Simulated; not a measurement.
C$_{2}$H$_{5}$InO. The species carries charge 0 and has multiplicity 1. In: def2 effective core potential. The bonds changed during the relaxation, so this is another structure than the one it started from. Geometry: relaxed with PBE0-D4/def2-TZVP. It is one conformer, not always the lowest.

```xyz
9

C    -0.386   -1.252    0.021
C     0.117   -0.581   -1.021
In    2.009    0.678   -0.774
O     0.153    1.851    0.660
H    -1.247   -1.919   -0.041
H     0.060   -1.195    1.018
H    -0.399   -0.741   -1.972
H     0.132    2.061    1.597
H    -0.439    1.097    0.513
```

Question: What is the dipole moment at B3LYP/def2-TZVPP? (An estimate is asked.)

Answer: the program gave: 1.85 D, with components (-0.85, 0.41, 1.60) D in this frame, pointing from negative to positive charge.

Question: And with PBE, r2SCAN, ωB97M-V? (An estimate is asked.)

Answer: The calculation gave: PBE 1.87 D, r2SCAN 1.97 D, ωB97M-V 1.93 D.

Question: Give the Mulliken charges with B3LYP, PBE, ωB97M-V in def2-TZVPP. (An estimate is asked.)

Answer: The calculation gave: 
| atom | B3LYP | PBE | ωB97M-V |
| --- | --- | --- | --- |
| C1 | -0.30 | -0.28 | -0.29 |
| C2 | -0.36 | -0.33 | -0.43 |
| In3 | 0.36 | 0.31 | 0.38 |
| O4 | -0.37 | -0.36 | -0.36 |
| H5 | 0.09 | 0.09 | 0.10 |
| H6 | 0.08 | 0.07 | 0.09 |
| H7 | 0.07 | 0.06 | 0.08 |
| H8 | 0.20 | 0.20 | 0.20 |
| H9 | 0.23 | 0.22 | 0.23 |

B3LYP here is the variant with VWN-RPA as its local correlation; programs differ in this.

Wall-clock times of runs on this molecule (9 atoms): PBE0-D4/def2-TZVPP single point, 3.8 s; B97M-V/def2-TZVPP single point, 14 s; wB97M-V/def2-TZVPP single point, 17 s; PBE0-D4/def2-TZVP relaxation, 65 s; PBE0-D4/def2-TZVP vibrational analysis, 3 min. They ran on 2 threads of Arm Neoverse V1. The hosts were shared, and the program was a development build.
